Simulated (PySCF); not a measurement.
Cost against size for one kind of job: GIAO PBE0/pcSseg-1 NMR shielding, non-relativistic, gas phase in PySCF 2.14.0, density-fitted response routines; work: shieldings, ring-centre shieldings, charges and field gradients. Hardware: one thread, Arm Neoverse N1 (aarch64), no GPU (shared host). Other jobs ran on the host; a repeat could differ by tens of per cent or more. Peak memory is the resident size of the whole Python process, interpreter and libraries included.

```tsv
species (SMILES)	atoms	electrons	basis functions	SCF cycles	wall time	peak memory
BN1CCCC1	16	46	152	14	31 s	0.72 GiB
O=[C]1CC(F)=[CH][GeH2]1	12	78	168	13	43 s	0.71 GiB
CB1CC=CC(=O)N1C	19	66	203	14	?	?
CNB1CCOC=CO1	19	68	203	14	?	?
C=C([SiH2]C)c1ccoc1	19	74	210	14	71 s	0.94 GiB
CO[SiH2]c1ccccc1	19	74	210	14	?	?
CCC#C[C@@H]1[SiH2][C@@H]1[SiH2]Cl	20	92	229	14	85 s	0.96 GiB
```

Question: Estimate the withheld figures.

Answer: `CB1CC=CC(=O)N1C`: 67 s, 0.91 GiB; `CNB1CCOC=CO1`: 59 s, 0.90 GiB; `CO[SiH2]c1ccccc1`: 77 s, 0.94 GiB.
